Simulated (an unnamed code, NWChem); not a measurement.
## A ladder of methods for C2H6AlN (SMILES CC#[N+][AlH3-])

C2H6AlN: 10 atoms, total charge 0, spin state singlet. As SMILES, `CC#[N+][AlH3-]`. The shape is that of a PBE0-D4/def2-TZVP optimisation.

Each level gives the vertical energy of the triplet above the singlet (eV). The values are calculated.

```
                              level                   kind  program  value (eV)
    HF/6-31G* (spherical functions)           Hartree–Fock  unnamed        5.84
  BLYP/6-31G* (spherical functions)                    GGA  unnamed        5.71
   PBE/6-31G* (spherical functions)                    GGA  unnamed        5.69
 BHLYP/6-31G* (spherical functions)          global hybrid  unnamed        6.29
M06-2X/6-31G* (spherical functions)        hybrid meta-GGA   NWChem        6.51
  PBE0/6-31G* (spherical functions)          global hybrid   NWChem        6.01
   MP2/6-31G* (spherical functions)    perturbation theory  unnamed        7.66
  CCSD/6-31G* (spherical functions)  coupled cluster or CI  unnamed        6.80
```

The values span 5.69 to 7.66 eV.

Wall-clock times with 10 atoms in the input: unnamed code (12 runs), 1.7 s to 1.9 min each on one thread of Arm Neoverse V2. The times give a sense of scale. The hosts were shared with other jobs. The unnamed code was a development build.
